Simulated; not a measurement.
Mulliken charges of C₂H₅IOSi (`C=C[SiH](O)I`) from B3LYP/def2-TZVPP (PBE0-D4/def2-TZVP geometry).

| atom | x (Å) | y (Å) | z (Å) | charge (e) |
| --- | --- | --- | --- | --- |
| C1 | 0.537 | 1.226 | -1.041 | -0.202 |
| C2 | 0.063 | 0.976 | 0.177 | -0.199 |
| Si3 | -0.080 | -0.744 | 0.837 | 0.547 |
| O4 | 0.291 | -1.871 | -0.291 | -0.383 |
| I5 | -2.394 | -1.038 | 1.608 | -0.209 |
| H6 | 0.621 | 2.236 | -1.431 | 0.115 |
| H7 | 0.865 | 0.426 | -1.698 | 0.106 |
| H8 | -0.253 | 1.807 | 0.804 | 0.100 |
| H9 | 0.803 | -0.997 | 1.994 | -0.067 |
| H10 | -0.369 | -2.072 | -0.957 | 0.192 |

Problem. By hand: the dipole of these point charges (1 e Å = 4.8032 D).

Solution. Σ q r = (0.237, 0.237, -0.173) e Å, of length 0.377 e Å = 1.81 D.

Problem. How does the dipole of the full density compare? (Estimate.)

Solution. The calculation gave: (0.089, 0.209, -0.319) e Å, 1.88 D; the point charges give 0.96 times that, at 32° from its direction.

Point charges leave out the atoms' own dipoles, such as those of lone pairs, and Mulliken's split depends on the basis, so the two needn't agree.

B3LYP here is the variant with VWN-RPA as its local correlation; programs differ in this.

Wall times of runs on this molecule (10 atoms): PBE0-D4/def2-TZVPP single point, 3 s; PBE0-D4/def2-TZVP relaxation, 45 s; PBE0-D4/def2-TZVP vibrational analysis, 2.5 min. They ran on 4 threads of Arm Neoverse V2. The hosts were shared, so the times are rough. The program was a development build.
